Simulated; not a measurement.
Reactions of CH$_{7}$GaSSi (`[CH3][GaH][SiH2]S`).

Program: an electronic-structure code. Geometries: PBE0-D4/def2-TZVP. ΔE: electronic, gas phase. CCSD(T)/CBS adds triple-zeta CCSD(T) − MP2 to the extrapolated MP2 energy (def2 sets, frozen cores). This one scheme is used for every species. DFT in def2-TZVPP. Triplets are unrestricted, without spin–orbit coupling. For Ga outer-core shells are correlated without core-valence functions, which leaves a few kJ/mol of doubt a bond. Scalar relativity is left out up to krypton. One conformer a species, not always the lowest. Close contacts that the SMILES don't draw, and that count in the energies: S···Ga 2.84 Å in `[CH3][GaH][SiH2]S`.

| reaction | CCSD(T)/CBS(def2) (eV) |
| --- | --- |
| `[CH3][GaH][SiH2]S` + `OCF` → `[CH3][GaH][O]CF` + `[SiH3]S` | ? |
| `[CH3][GaH][SiH2]S` + H₂ → `S[SiH2][GaH2]` + CH₄ | -0.32 |
| `[CH3][GaH][SiH2]S` + `C=N` → `C=[N][GaH][CH3]` + `[SiH3]S` | -0.16 |
| `[CH3][GaH][SiH2]S` + `C#CO` → `C#COC` + `S[SiH2][GaH2]` | 0.81 |
| `[CH3][GaH][SiH2]S` → `C[SiH2][S][GaH2]` | ? |
| `[CH3][GaH][SiH2]S` + `O[SiH2]O` → `O[SiH2]O[SiH2]S` + `[CH3][GaH2]` | -1.05 |
| `[CH3][GaH][SiH2]S` → `[CH3][GaH2]` + `[SiH]S` | ? |
| `[CH3][GaH][SiH2]S` → `[CH2]` (triplet) + `S[SiH2][GaH2]` | 4.89 |
| `[CH3][GaH][SiH2]S` + H₂ → `[CH3][GaH2]` + `[SiH3]S` | 0.00 |
| `[CH3][GaH][SiH2]S` + `O[SiH](F)F` → `F[SiH](F)O[SiH2]S` + `[CH3][GaH2]` | -0.99 |

Fill in the missing values. (Estimate.)

The calculation gave: `[CH3][GaH][SiH2]S` + `OCF` → `[CH3][GaH][O]CF` + `[SiH3]S`: -0.66 eV; `[CH3][GaH][SiH2]S` → `C[SiH2][S][GaH2]`: -1.11 eV; `[CH3][GaH][SiH2]S` → `[CH3][GaH2]` + `[SiH]S`: +1.87 eV.

Largest T1 diagnostic: 0.016, for `[SiH]S`.

Wall-clock times of runs on species here (2 to 11 atoms): PBE0-D4/def2-TZVPP single point (19 runs), 0.05 to 6.5 s each on 2 to 4 threads; PBE0-D4/def2-TZVP vibrational analysis (14 runs), 0.15 s to 5.7 min each on 2 to 4 threads, plus one NVIDIA H100 GPU for one of the runs. They ran on various AMD EPYC, Arm Neoverse and Intel Xeon processors (where recorded). Some hosts and some GPUs were shared, so the times are rough. The program was a development build.
